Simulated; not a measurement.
Exchange energies: the exact (Fock) value of the Kohn-Sham orbitals and density-functional approximations, in hartree. Species: Yb [Xe] 4f14 6s2; Mc [Rn] 5f14 6d10 7s2 7p3; H 1s1. Method: non-relativistic Kohn-Sham, exchange-only PBE, spin-polarised, spherical densities, point nucleus; computed with a radial shooting solver on a logarithmic mesh with Libxc functionals. Every spin shell is full or empty, so the densities are truly spherical. Functionals are evaluated on that one density, not self-consistently.

functional        Yb        Mc          H
exact       -275.731  -620.386  -0.305509
LDA          -265.28   -600.18   -0.26281
PW91         -276.64   -620.36   -0.30175
OPTX         -281.25   -634.44   -0.30497
B86b         -276.55   -619.97   -0.30374
EV93         -275.22   -616.48   -0.31911
APBE         -277.28   -621.25   -0.30564
revTPSS      -273.94   -614.79   -0.30626
Tao-Mo       -274.17   -615.12   -0.30669
MVS          -276.42   -620.33   -0.30647

Time and hardware: 3 timed runs behind this needed 0.06 to 0.32 s of wall time each, on one thread (processor not recorded).
